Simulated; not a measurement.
Results of a calculation; reference values are marked as such.
All-electron atom: neutral flerovium in [Rn] 5f14 6d10 7s1 7p3 (a chosen configuration; the ground configuration is not known). Level of theory: scalar-relativistic Kohn-Sham, SCAN, spin-polarised, spherical densities, finite nucleus; open shells are filled with parallel spins first (spin-orbit coupling, left out, can overturn this in heavy ions); meta-GGA in the generalised Kohn-Sham scheme; Fermi nuclear charge, rms radius 6.1 fm (estimated from 0.836 A^(1/3) + 0.57 fm) (a radial shooting solver on a logarithmic mesh with Libxc functionals).

Unscreened Slater integrals over Kohn-Sham orbitals (eV). They are taken over the spin-up orbitals.

integral,value
"F0(7p,7p)",7.5342
"F2(7p,7p)",4.0897
"F0(7p,7s)",8.7147
"G1(7p,7s)",4.3346
"F0(7p,6d)",9.2524
"F2(7p,6d)",3.0777
"G1(7p,6d)",1.4142
"G3(7p,6d)",1.1086
"F0(7p,6p)",9.5534
"F2(7p,6p)",2.1269
"G0(7p,6p)",0.30738
"G2(7p,6p)",0.42983
"F0(7s,7s)",11.141
"F0(7s,6d)",12.688
"G2(7s,6d)",4.2373
"F0(7s,6p)",13.562
"G1(7s,6p)",1.5643
"F0(6d,6d)",15.890
"F2(6d,6d)",8.4719
"F4(6d,6d)",5.6960
"F0(6d,6p)",18.141
"F2(6d,6p)",9.0204
"G1(6d,6p)",10.188
"G3(6d,6p)",6.4477
"F0(6p,6p)",22.074
"F2(6p,6p)",12.151

Derived for the open shells (J is the average intra-shell exchange parameter used in DFT+U). 7p: J = F2/5 = 0.8179 eV.

Cost: the calculation behind this took 0.97 s on one thread (processor not recorded).
